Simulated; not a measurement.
## Redistribution: BH(CH3)2 + C3H9BS → B(CH3)2(SH) + C3H9B

Species: BH(CH3)2, singlet; C3H9BS `CC(C)BS`, singlet; B(CH3)2(SH), singlet; C3H9B `BC(C)C`, singlet. The partners trade H for SH; both sit on B, so the bond types are kept.

Shapes, held fixed at every level: PBE0-D4/def2-TZVP. Flexible molecules stand in one conformer, not always the lowest. Programs: an electronic-structure code. The zero-point and thermal change to 298 K, harmonic and unscaled (PBE0-D4/def2-TZVP), is -1.8 kJ/mol.

| level | kind | ΔH(298 K) (kJ/mol) | less CCSD(T)/CBS estimate | core time (sum over the molecules) |
| --- | --- | --- | --- | --- |
| HF/def2-SVP | Hartree–Fock | +3.0 | -2.9 | – |
| PBE-D4/def2-TZVPP | GGA | +7.8 | +1.9 | 37 s |
| B3LYP-D4/def2-TZVPP | global hybrid | +6.7 | +0.8 | 66 s |
| wB97M-V/def2-TZVPP | range-separated hybrid | +5.4 | -0.5 | 2.5 min |
| wB97X-V/def2-TZVPP | range-separated hybrid | +5.1 | -0.8 | 1.8 min |
| B2PLYP/def2-TZVPP | double hybrid | +7.1 | +1.2 | 81 s |
| CCSD(T)/def2-TZVPP | coupled cluster or CI | +6.8 | +0.9 | 37 min |
| CCSD(T)/CBS estimate | coupled cluster or CI | +5.9 | 0.0 | 43 min |

The highest level, CCSD(T)/CBS estimate, gives ΔH(298 K) = +5.9 kJ/mol; the levels span +3.0 to +7.8. The column of differences is taken from that level and isn't an error. No measured value is set beside it here. The CBS estimate extrapolates MP2 from def2-TZVPP and def2-QZVPP and adds CCSD(T) − MP2 in the triple-zeta set, cores frozen. Core time is wall time times threads, on shared x86 and Arm servers, and rough.

Run times: 32 of the runs behind this (inputs of 10 to 14 atoms) took 2.5 s to 6.8 min of wall time each (median 9.5 s), on 2 to 4 threads of Arm Neoverse V1 (where recorded). Of these: PBE-D4/def2-TZVPP single point (4 runs), 2.5 to 5.5 s each; CCSD(T)/def2-TZVPP single point (4 runs), 39 s to 6.8 min each. The times give a sense of scale, and aren't a controlled comparison. Some hosts were shared with other jobs. The program was a development build.
